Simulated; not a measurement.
Cost and result for the atomization energy of C₃H₅I (`C=C(C)I`) (9 atoms, 8 bonds).

Cartesian coordinates in Å:
```
C -0.299 1.283 0.496
C -0.186 0.244 -0.314
C 0.395 -1.080 0.035
I -0.866 0.400 -2.297
H -0.731 2.226 0.189
H 0.054 1.199 1.520
H -0.339 -1.878 -0.105
H 1.250 -1.313 -0.604
H 0.723 -1.082 1.078
```

Total charge 0; spin multiplicity 1. Correlated methods include outer-core shells of I, which these sets cover unevenly. I takes the def2 core potential. All single points use the PBE0-D4/def2-TZVP geometry. Program: an electronic-structure code. All runs use 4 threads of an Arm Neoverse V1 on a shared host. Times are those of one run each, without the atoms' runs, and a repeat can differ threefold. Electronic energies, without spin–orbit coupling; frozen cores. CCSD(T)/CBS adds CCSD(T) − MP2 in def2-TZVPP to the MP2 limit, and its time is that of the two runs behind it. T1 = 0.009. With those shells the extrapolation isn't a true limit. B3LYP takes the VWN-RPA correlation (the form of Gaussian; ORCA's B3LYP/G).

CCSD(T)/CBS is a level of theory with its own doubt, some kJ/mol a heavy atom from the limit and from the frozen cores, so smaller differences don't rank the functionals.

```json
{"level": "PBE-D4/def2-TZVPP (with forces)", "functions": "213", "wall time": "2.1 s", "atomization (kcal/mol)": "839.5", "difference from CCSD(T)/CBS": "20.4", "per bond": "2.6"}
{"level": "PBE0-D4/def2-TZVPP", "functions": "213", "wall time": "2.2 s", "atomization (kcal/mol)": "825.2", "difference from CCSD(T)/CBS": "6.1", "per bond": "0.8"}
{"level": "B3LYP-D4/def2-TZVPP (with forces)", "functions": "213", "wall time": "3.5 s", "atomization (kcal/mol)": "818.0", "difference from CCSD(T)/CBS": "-1.1", "per bond": "-0.1"}
{"level": "r2SCAN-D4/def2-TZVPP (with forces)", "functions": "213", "wall time": "4.1 s", "atomization (kcal/mol)": "820.4", "difference from CCSD(T)/CBS": "1.3", "per bond": "0.2"}
{"level": "B2PLYP/def2-TZVPP", "functions": "213", "wall time": "4.6 s", "atomization (kcal/mol)": "810.0", "difference from CCSD(T)/CBS": "-9.1", "per bond": "-1.1"}
{"level": "ωB97X-V/def2-TZVPP", "functions": "213", "wall time": "6.5 s", "atomization (kcal/mol)": "815.6", "difference from CCSD(T)/CBS": "-3.5", "per bond": "-0.4"}
{"level": "ωB97M-V/def2-TZVPP (with forces)", "functions": "213", "wall time": "9 s", "atomization (kcal/mol)": "816.9", "difference from CCSD(T)/CBS": "-2.2", "per bond": "-0.3"}
{"level": "MP2/def2-QZVPP", "functions": "403", "wall time": "16 s", "atomization (kcal/mol)": "824.9", "difference from CCSD(T)/CBS": "5.8", "per bond": "0.7"}
{"level": "CCSD(T)/def2-TZVPP", "functions": "213", "wall time": "120 s", "atomization (kcal/mol)": "799.2", "difference from CCSD(T)/CBS": "-19.9", "per bond": "-2.5"}
{"level": "CCSD(T)/CBS(def2)", "functions": "–", "wall time": "2.2 min", "atomization (kcal/mol)": "819.1", "difference from CCSD(T)/CBS": "0.0", "per bond": "0.0"}
```

In def2-TZVPP, CCSD(T) changes the Hartree–Fock value by +197.2 kcal/mol (the triples alone add +13.6 kcal/mol) and MP2 changes it by +211.2 kcal/mol; breaking electron pairs costs correlation energy, which Hartree–Fock lacks. The D4 term adds +7.5 kcal/mol with B3LYP and +3.9 kcal/mol with PBE0; it sums over pairs of atoms, weighted by their polarisabilities, and B3LYP, whose exchange is more repulsive, gets the larger term. From PBE to PBE0 (25 % exact exchange), in def2-TZVPP and without D4, the atomization energy moves by −13.6 kcal/mol: exact exchange takes away binding that semilocal exchange gives to molecules.

Spin–orbit coupling would lower the free I atoms strongly, and the atomization energy with them, by more than many differences here.
